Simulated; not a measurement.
Results of a calculation; reference values are marked as such.
Species: Br4+. Configuration: [Ar] 3d10 4s2 4p1.

Level of theory: Dirac Kohn-Sham, PBEsol, spin-unpolarised, spherical densities, finite nucleus; open shells are shared between the two j in proportion to 2j + 1; Fermi nuclear charge, rms radius 4.1629 fm (a radial shooting solver on a logarithmic mesh with Libxc functionals).

Energy parts (eV):
part                       energy
total                  -70766.065
kinetic                 72563.161
electron-nucleus      -169309.705
Hartree                 28399.053
exchange-correlation    -2418.574

Orbitals (lengths in bohr, moments of r in powers of bohr; <r^-3> diverges for s and p1/2; r(90%) holds 90 % of the orbital's charge):
orbital,occ.,eigenvalue (eV),r(90%),<r^-3>,small-component weight
1s1/2,2,-13358.77,0.0765,-,1.61e-02
2s1/2,2,-1785.674,0.293,-,3.18e-03
2p1/2,2,-1613.987,0.266,-,3.17e-03
2p3/2,4,-1566.522,0.272,1298,3.10e-03
3s1/2,2,-291.5798,0.821,-,7.67e-04
3p1/2,2,-231.8451,0.850,-,7.17e-04
3p3/2,4,-224.9895,0.865,189.2,6.96e-04
3d3/2,4,-121.1949,0.959,24.06,5.78e-04
3d5/2,6,-120.0984,0.965,23.27,5.73e-04
4s1/2,2,-67.3546,2.18,-,1.46e-04
4p1/2,0.333333,-52.8846,2.45,-,1.20e-04
4p3/2,0.666667,-52.0585,2.48,23.00,1.18e-04
4d3/2,0,-31.3907,3.31,2.082,7.46e-05
4d5/2,0,-31.2969,3.32,2.030,7.43e-05
5s1/2,0,-27.3061,4.53,-,4.95e-05

The highest occupied level is 4p3/2 at -52.058 eV. For comparison, the ionisation energy in NIST's Atomic Spectra Database is 59.60 eV (measured). In exact Kohn-Sham theory the highest level is minus the ionisation energy, but local and semilocal functionals leave it too shallow, through self-interaction and a potential that decays too fast; potentials with the right tail come closer.

Run on one thread of a shared host, so times are rough (Arm Neoverse V2): 0.1 s of CPU time, 0.1 s wall, 14 iterations on 2189 mesh points.

Beside tabulated values, note that spin-unpolarised runs miss the spin-polarisation part of the exchange energy of open shells.
